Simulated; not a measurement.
Isolated molecules relaxed with PBE0-D4/def2-TZVP; ΔE leaves out vibrations. CCSD(T)/CBS adds triple-zeta CCSD(T) − MP2 to the extrapolated MP2 energy (def2 sets, frozen cores). This one scheme is used for every species. Functionals use def2-TZVPP. B3LYP here is the variant with VWN-RPA as its local correlation; programs differ in this. One conformer a species, not always the lowest.

Reaction (hydrogenolysis of the Si–C bond): `C[SiH2][B]([AlH2])[SiH3]` + H₂ → `[AlH2][B]([SiH3])[SiH3]` + CH₄

`C[SiH2][B]([AlH2])[SiH3]`:

Cartesian coordinates in Å:
```
C 1.749 1.013 1.102
Si 1.055 0.789 -0.638
B -0.683 -0.175 -0.382
Al -2.510 0.830 -0.256
Si -0.496 -2.156 -0.227
H 2.704 1.541 1.052
H 1.915 0.047 1.581
H 1.070 1.597 1.727
H 0.929 2.128 -1.288
H 2.018 -0.001 -1.461
H -3.447 0.998 -1.532
H -2.967 1.462 1.134
H 0.829 -2.610 0.284
H -1.551 -2.860 0.555
H -0.614 -2.603 -1.651
```

H₂:

```xyz
2

H    -0.344    0.144   -0.019
H     0.344   -0.144    0.019
```

`[AlH2][B]([SiH3])[SiH3]`:

Cartesian coordinates in Å:
```
Al -1.482 0.652 -1.632
B -0.133 0.059 -0.146
Si 1.421 1.184 0.409
Si -0.298 -1.677 0.827
H -2.845 1.371 -1.235
H -1.153 0.382 -3.166
H 1.879 0.962 1.809
H 1.271 2.651 0.198
H 2.498 0.700 -0.510
H -1.001 -2.768 0.097
H -1.146 -1.295 2.001
H 0.988 -2.221 1.348
```

CH₄:

Cartesian coordinates in Å:
```
C 0.000 0.000 0.000
H -0.804 -0.593 -0.434
H 0.836 0.045 -0.698
H 0.329 -0.461 0.931
H -0.360 1.008 0.201
```

| level | ΔE (kcal/mol) | difference from CCSD(T)/CBS |
| --- | --- | --- |
| PBE-D4 | -6.6 | 0.3 |
| r2SCAN-D4 | -6.9 | 0.0 |
| PBE0-D4 | -7.2 | -0.3 |
| B3LYP-D4 | -7.7 | -0.8 |
| ωB97M-V | -7.1 | -0.2 |
| B2PLYP | -8.7 | -1.8 |
| PBE | -8.1 | -1.2 |
| r2SCAN | -7.4 | -0.5 |
| B3LYP | -10.1 | -3.2 |
| HF/def2-TZVPP | -12.7 | -5.8 |
| MP2/def2-TZVPP | -6.1 | 0.8 |
| SCS-MP2/def2-TZVPP | -7.6 | -0.7 |
| CCSD/def2-TZVPP | -8.5 | -1.6 |
| SCS-MP2/def2-QZVPP | -7.2 | -0.3 |
| HF/CBS(def2) | -12.7 | -5.8 |
| MP2/CBS(def2) | -5.5 | 1.4 |
| CCSD(T)/CBS | -6.9 | 0 |

Largest T1 diagnostic among the species: 0.015.

In def2-TZVPP, CCSD(T) changes the Hartree–Fock value by +5.2 kcal/mol (the triples alone add +1.0 kcal/mol) and MP2 changes it by +6.6 kcal/mol. The D4 term adds +2.4 kcal/mol with B3LYP and +1.4 kcal/mol with PBE0; it sums over pairs of atoms, weighted by their polarisabilities, and B3LYP, whose exchange is more repulsive, gets the larger term.

CCSD(T)/CBS has its own doubt, a few kJ/mol and more with outer-core shells, so smaller differences from it don't rank the levels.

Wall times of runs on species here (2 to 15 atoms): B97M-V/def2-TZVPP single point (2 runs), 0.15 to 1 s each on 2 threads; PBE-D4/def2-TZVPP single point (4 runs), 0.1 to 3.9 s each on 2 to 4 threads; CCSD(T)/def2-QZVPP single point (2 runs), 0.15 to 4.8 s each on 2 threads; r2SCAN-D4/def2-TZVPP single point (4 runs), 0.2 to 7.5 s each on 2 to 4 threads; PBE0-D4/def2-TZVP relaxation (4 runs), 0.15 to 55 s each on 2 to 4 threads; CCSD(T)/def2-TZVPP single point (4 runs), 0.1 s to 19 min each on 2 to 4 threads. They ran on Arm Neoverse V1 or Arm Neoverse V2 (where recorded). Some hosts were shared, and the program was a development build.
